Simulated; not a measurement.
Values are calculated unless marked as measured or tabulated.
All-electron atom: Ra in [Rn] 7s2.

Level of theory: scalar-relativistic Kohn-Sham, r2SCAN, spin-polarised, spherical densities, finite nucleus; meta-GGA in the generalised Kohn-Sham scheme; Fermi nuclear charge, rms radius 5.7211 fm (a radial shooting solver on a logarithmic mesh with Libxc functionals).

Energy parts (hartree):
part                       energy
total                 -24965.9348
kinetic                28833.8863
electron-nucleus      -62763.5716
Hartree                 9400.4531
exchange-correlation    -436.7027

Orbitals (lengths in bohr, moments of r in powers of bohr; r(90%) holds 90 % of the orbital's charge):
1s: occ. 2; eigenvalue (hartree) -3830.825; <r^2> 0.0002964; <1/r> 113.5; r(90%) 0.0269
2s: occ. 2; eigenvalue (hartree) -705.3124; <r^2> 0.004452; <1/r> 26.74; r(90%) 0.0954
2p: occ. 6; eigenvalue (hartree) -594.4462; <r^2> 0.003897; <1/r> 22.83; r(90%) 0.0922
3s: occ. 2; eigenvalue (hartree) -175.4709; <r^2> 0.02849; <1/r> 9.898; r(90%) 0.232
3p: occ. 6; eigenvalue (hartree) -144.2027; <r^2> 0.03010; <1/r> 8.782; r(90%) 0.241
3d: occ. 10; eigenvalue (hartree) -115.0790; <r^2> 0.02503; <1/r> 8.179; r(90%) 0.226
4s: occ. 2; eigenvalue (hartree) -43.35592; <r^2> 0.1333; <1/r> 4.292; r(90%) 0.492
4p: occ. 6; eigenvalue (hartree) -33.08499; <r^2> 0.1540; <1/r> 3.819; r(90%) 0.532
4d: occ. 10; eigenvalue (hartree) -22.03976; <r^2> 0.1698; <1/r> 3.444; r(90%) 0.569
4f: occ. 14; eigenvalue (hartree) -10.12293; <r^2> 0.1773; <1/r> 3.085; r(90%) 0.605
5s: occ. 2; eigenvalue (hartree) -9.05793; <r^2> 0.6016; <1/r> 1.882; r(90%) 1.04
5p: occ. 6; eigenvalue (hartree) -5.99608; <r^2> 0.7668; <1/r> 1.630; r(90%) 1.18
5d: occ. 10; eigenvalue (hartree) -2.60257; <r^2> 1.131; <1/r> 1.322; r(90%) 1.46
6s: occ. 2; eigenvalue (hartree) -1.32292; <r^2> 3.177; <1/r> 0.7749; r(90%) 2.41
6p: occ. 6; eigenvalue (hartree) -0.63408; <r^2> 4.963; <1/r> 0.6128; r(90%) 3.04
7s: occ. 2; eigenvalue (hartree) -0.12220; <r^2> 26.13; <1/r> 0.2583; r(90%) 7.03

The highest occupied level is 7s at -3.325 eV. The density falls to 0.001 e/bohr^3 at r = 5.55 bohr.

Run time: the calculation behind this took 0.3 s of wall time on one thread (processor not recorded).
